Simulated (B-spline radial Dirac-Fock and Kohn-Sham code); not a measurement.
**Diagram lines of Fm³⁺**

System: fermium as Fm³⁺ in the configuration [Rn] 5f10 7p1 (an excited configuration).

Input file task.json (cfg lists n, l and occupation; rrms is the nuclear radius in fm):

```json
{"items": [{
  "Z": 100,
  "q": 3,
  "cfg": [[1, 0, 2], [2, 0, 2], [2, 1, 6], [3, 0, 2], [3, 1, 6], [3, 2, 10], [4, 0, 2], [4, 1, 6], [4, 2, 10], [4, 3, 14], [5, 0, 2], [5, 1, 6], [5, 2, 10], [5, 3, 10], [6, 0, 2], [6, 1, 6], [7, 1, 1]],
  "A": 257,
  "rrms": 5.8852,
  "do": ["binding"]
}]}
```

Command: `python xray_run.py task.json out`

Calculated with a radial finite-basis atomic code, using ΔSCF Dirac-Fock with Breit, self-energy and vacuum polarisation, finite nucleus, configuration average. A line energy is the difference of two single-hole energies; the list is a selection of electric-dipole transitions between resolved j subshells. The model has no electron correlation.

```
 line  energy (keV)  wavelength (Å)
 K-N3       140.534        0.088224
 K-N2       140.159        0.088460
 K-M3       136.503        0.090829
 K-M2       135.133        0.091750
 K-L3       121.052         0.10242
 K-L2       115.278         0.10755
L1-O3        27.307         0.45404
L2-O4        26.488         0.46807
L1-N3        26.200         0.47323
L1-N2        25.825         0.48010
L2-N4        25.569         0.48490
L2-N1        24.682         0.50233
L1-M3        22.169         0.55928
L2-M4        21.886         0.56651
L1-M2        20.799         0.59612
L3-O5        20.728         0.59814
L3-O1        20.409         0.60749
L3-N5        19.861         0.62426
L3-N4        19.795         0.62636
L2-M1        19.425         0.63826
```
